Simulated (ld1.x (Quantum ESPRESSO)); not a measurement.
PBE RRKJ dataset for Li (Z = 3), non-relativistic all-electron reference.

ld1.x (Quantum ESPRESSO) 7.5 was run on this input:

```
&input
   title='Li', zed=3., rel=0, dft='PBE', iswitch=3,
   config='[He] 2s0 2p1 3d-2',
   nld=3, rlderiv=4.55, eminld=-2.0, emaxld=5.0, deld=0.02
 /
 &inputp
   pseudotype=2, tm=.false., lloc=0,
   nlcc=.false.,
   file_pseudopw='Li.UPF', file_wfcaegen='ae.wfc', file_wfcncgen='nc.wfc', file_beta='beta', file_chi='chi'
 /
3
2P  2  1   1.00   0.00  4.20  4.20  0.0
3D  3  2  -2.00  -0.15  3.75  3.75  0.0
2S  1  0   0.00   0.00  2.15  2.15  0.0
 &test
   configts(1)='2s0 2p1'
 /
```

Command:

```bash
ld1.x < Li.in > Li.out
```

The program printed (shortened: banner, matrices, multipoles, cross overlaps and the repeated all-electron block are left out):

```
Program LD1 v.7.5
     --------------------------- All-electron run ----------------------------

     Li

     atomic number is  3.00
     dft =PBE   lsd =0 sic =0 latt =0  beta=0.20 tr2=1.0E-14
     Exchange-correlation= PBE
                           (   1   4   3   4   0   0   0)
     mesh =1017 r(mesh) =  99.62247 a.u. xmin = -7.00 dx = 0.01250
     1 Ry =  13.60569312 eV

     n l     nl                  e(Ry)          e(Ha)          e(eV)
     1 0     1S 1( 2.00)        -3.9215        -1.9607       -53.3545
     2 0     2S 1( 0.00)        -0.2460        -0.1230        -3.3465
     2 1     2P 1( 1.00)        -0.1149        -0.0575        -1.5636

     final scf error:  6.6E-15 reached in  18 iterations

     Etot =     -14.771576 Ry,      -7.385788 Ha,    -200.977527 eV

     Ekin =      14.675597 Ry,       7.337799 Ha,     199.671671 eV
     Encl =     -33.725783 Ry,     -16.862892 Ha,    -458.862654 eV
     Eh   =       7.789880 Ry,       3.894940 Ha,     105.986720 eV
     Exc  =      -3.511270 Ry,      -1.755635 Ha,     -47.773264 eV

     normalization and overlap integrals

     s(1S/1S) =  1.000000  <r> =   0.5807  <r2> =    0.4634  r(max) =   0.3593
     s(2S/2S) =  1.000000  <r> =   3.8880  <r2> =   18.0180  r(max) =   3.1233
     s(2P/2P) =  1.000000  <r> =   4.8805  <r2> =   29.2470  r(max) =   3.8628

     ------------------------ End of All-electron run ------------------------

     --------------------- Generating NC pseudopotential ---------------------

      Generating local pot.: lloc=0, matching radius rcloc =   2.1500

      Wfc   2P  rcut= 4.164  Estimated cut-off energy=       10.05 Ry
      This function has    0 nodes for 0 < r <    4.164

      Wfc   3D  rcut= 3.767  Estimated cut-off energy=       15.50 Ry
      This function has    0 nodes for 0 < r <    3.767

     ------------------- End of pseudopotential generation -------------------

     Computing logarithmic derivative in   4.57294
     Computing logarithmic derivative in   4.57294
     Computing the partial wave expansion
       no projector for channel:   0
     R is outside the sphere for l=    1 j= 0.00
     R is outside the sphere for l=    2 j= 0.00

     ---------------------- Testing the pseudopotential ----------------------

     Li

     atomic number is  3.00   valence charge is  1.00
     dft =PBE   lsd =0 sic =0 latt =0  beta=0.20 tr2=1.0E-14
     mesh =1017 r(mesh) =  99.62247 xmin = -7.00 dx = 0.01250

     n l     nl             e AE (Ry)        e PS (Ry)    De AE-PS (Ry)
     1 0     2S   1( 0.00)       -0.24597       -0.24597       -0.00000
     2 1     2P   1( 1.00)       -0.11492       -0.11492        0.00000

     eps = 2.7E-26  iter =  1

     Etot =     -14.771576 Ry,      -7.385788 Ha,    -200.977527 eV
     Etotps =    -0.250621 Ry,      -0.125310 Ha,      -3.409870 eV

     Ekin =       0.270230 Ry,       0.135115 Ha,       3.676663 eV
     Encl =      -0.466795 Ry,      -0.233397 Ha,      -6.351068 eV
     Ehrt =       0.186346 Ry,       0.093173 Ha,       2.535373 eV
     Ecxc =      -0.173587 Ry,      -0.086793 Ha,      -2.361769 eV
     Epseu=      -0.066815 Ry,      -0.033408 Ha,      -0.909068 eV

     ---------------------- End of pseudopotential test ----------------------
```

Generation and configuration tests took about 0.38 s on one core of a shared server CPU.
